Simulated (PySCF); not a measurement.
Isomers of CH2B2O. All species are isolated molecules in the gas phase. One relaxed conformer stands for each flexible species; it need not be the lowest. Strings in code marks are SMILES. All members: neutral, multiplicity 1. Level: PBE-D3(BJ)/def2-TZVP // r2SCAN-D4/def2-TZVP (PySCF). Delta-SCF ions had no search for a lower state. The HOMO–LUMO gap of `BB=C=O` is small, so a triplet may lie below the singlet used here. The removal energy is E(N − 1 electrons) − E(N electrons) at the parent's geometry; ε(HOMO) is measured against the vacuum level.

| species | −ε(HOMO) (eV) | vertical ionisation energy (Delta-SCF) (eV) |
|---|---|---|
| `C1B2OB12` | 5.27 | 8.28 |
| `[H]/B=C1\BO1` | 5.35 | 8.80 |
| `BB=C=O` | 5.64 | withheld |
| `B=C=BO` | 5.86 | 9.20 |
| `OC1=BB1` (H–O–C–B torsion 180°) | 6.32 | 9.72 |
| `C=BB=O` | 6.49 | 9.87 |
| `OB1B=C1` (H–O–B–C torsion 0°) | 6.55 | 9.95 |

Question: Fit vertical ionisation energy (Delta-SCF) = a + b·x to the 6 complete rows by least squares, with x = −ε(HOMO) in eV. Give a, b and the rms residual, and predict the withheld value.

Answer: Means of the 6 rows: x̄ = 5.9733, ȳ = 9.3033 eV. Σ(x − x̄)² = 1.6157 and Σ(x − x̄)(y − ȳ) = 1.8553, so b = 1.148 and a = ȳ − b·x̄ = 2.446 eV. The rms residual is 0.125 eV. At x = 5.64 the line gives 8.92 eV. The run for `BB=C=O` gave 8.81 eV, so the line is off by 0.11 eV, within twice the rms residual.

Codes: PySCF.
